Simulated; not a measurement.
The numbers below are computed, except where a source is named.
Species: Ga+. Configuration: [Ar] 3d10 4s2. Code: a radial shooting solver on a logarithmic mesh with Libxc functionals. Model: Dirac Kohn-Sham, PBE, spin-unpolarised, spherical densities, point nucleus.

Spin-orbit splittings of the eigenvalues, e(l+1/2) - e(l-1/2), with zeta = 2 splitting/(2l+1) and mean radii in bohr:

| shell | occ. | splitting (eV) | zeta (eV) | <r> j=l-1/2 | <r> j=l+1/2 |
|---|---|---|---|---|---|
| 2p | 6 | 27.66 | 18.44 | 0.1883 | 0.1918 |
| 3p | 6 | 3.625 | 2.416 | 0.6719 | 0.6827 |
| 3d | 10 | 0.4623 | 0.1849 | 0.8039 | 0.8101 |

The calculation behind this took 0.09 s (wall time) on one thread (processor not recorded).
